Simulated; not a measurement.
Neutral berkelium inside a hard spherical wall (all orbitals vanish at R), configuration held at [Rn] 5f9 7s2 and not refilled when levels cross. Calculated with a radial shooting solver on a logarithmic mesh with Libxc functionals: scalar-relativistic Kohn-Sham, PBE, spin-polarised, spherical densities, finite nucleus; open shells are filled with parallel spins first (spin-orbit coupling, left out, can overturn this in heavy ions); Fermi nuclear charge, rms radius 5.82 fm (estimated from 0.836 A^(1/3) + 0.57 fm). Eigenvalues in eV for spin up, with the zero of energy where the potential of the charges vanishes at infinity; a dash marks a level that is unbound or too diffuse for the functional's potential to be trusted. A positive occupied level is held by the wall or, in an anion where self-interaction has pushed it up, behind a barrier. The pressure on the wall is -dE/dV.

| R (bohr) | E (hartree) | kinetic (hartree) | e(6s) | e(6p) | e(5f) | e(7s) | e(6d, empty) | e(7p, empty) | pressure (GPa) |
|---|---|---|---|---|---|---|---|---|---|
| free | -32048.2444 | 38540.972 | -55.371 | -24.556 | -4.721 | -4.049 | -1.108 | -0.926 | 0 |
| 15 | -32048.2444 | 38540.972 | -55.369 | -24.554 | -4.720 | -4.048 | -1.104 | -0.901 | 0.000139 |
| 12 | -32048.2442 | 38540.976 | -55.344 | -24.529 | -4.695 | -4.028 | -1.072 | -0.792 | 0.00471 |
| 10 | -32048.2423 | 38540.994 | -55.236 | -24.422 | -4.588 | -3.939 | -0.954 | -0.501 | 0.0487 |
| 4 | -32047.3483 | 38545.078 | -47.632 | -17.320 | 3.218 | 10.008 | 8.722 | 23.264 | 168 |
| 3.5 | -32046.4703 | 38548.923 | -43.591 | -13.410 | 7.678 | 20.404 | 14.647 | 38.440 | 493 |
| 3 | -32044.3732 | 38557.774 | -36.285 | -5.686 | 16.018 | 41.708 | 26.223 | 67.257 | 1680 |
| 2.5 | -32038.7326 | 38579.944 | -21.657 | 11.602 | 32.566 | 89.248 | 51.508 | 126.96 | 6880 |

Cost: 8 timed runs behind this needed 0.3 to 0.37 s of wall time each (median 0.33 s), on one thread (processor not recorded).
